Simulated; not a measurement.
Reactions of C2H5F2In, SMILES `C[CH](F)[InH][F]`.

Calculated with an electronic-structure code (gas phase, PBE0-D4/def2-TZVP geometries, no zero-point term in ΔE). CCSD(T)/CBS is the MP2 limit (def2-TZVPP, def2-QZVPP) plus CCSD(T) − MP2 in def2-TZVPP, frozen cores. This one scheme is used for every species. Functionals use def2-TZVPP. def2 core potentials past Kr. For In, Se outer-core shells are correlated without core-valence functions, which leaves a few kJ/mol of doubt a bond. Scalar relativity is left out up to krypton. One conformer a species, not always the lowest.

| reaction | LDA (SPW92) (kJ/mol) | ωB97M-V (kJ/mol) | CCSD(T)/CBS(def2) (kJ/mol) |
| --- | --- | --- | --- |
| `C[CH](F)[InH][F]` + `N#CO` → `N#C[O][InH][F]` + `CCF` | -82 | -100 | -103 |
| `C[CH](F)[InH][F]` + H₂Se → `[F][InH][SeH]` + `CCF` | -141 | -150 | -152 |
| `C[CH](F)[InH][F]` + `FC(F)Cl` → `[F][InH][Cl]` + `CC(F)C(F)F` | -174 | -195 | -196 |
| `C[CH](F)[InH][F]` + `CCO[SiH3]` → `[F][InH][CH2]O[SiH3]` + `CC(C)F` | -22 | -17 | -20 |
| `C[CH](F)[InH][F]` + `FC[SiH3]` → `F[CH2][InH][F]` + `CC(F)[SiH3]` | 0 | -2 | 0 |

Largest T1 diagnostic: 0.017, for `N#C[O][InH][F]`.

Wall times of runs on species here (3 to 12 atoms): PBE0-D4/def2-TZVPP single point (15 runs), 0.56 to 4.3 s each; PBE0-D4/def2-TZVP vibrational analysis (15 runs), 4.5 s to 3.2 min each. They ran on 2 to 4 threads of various AMD EPYC, Arm Neoverse and Intel Xeon processors (where recorded). Some hosts were shared, so the times are rough. The program was a development build.
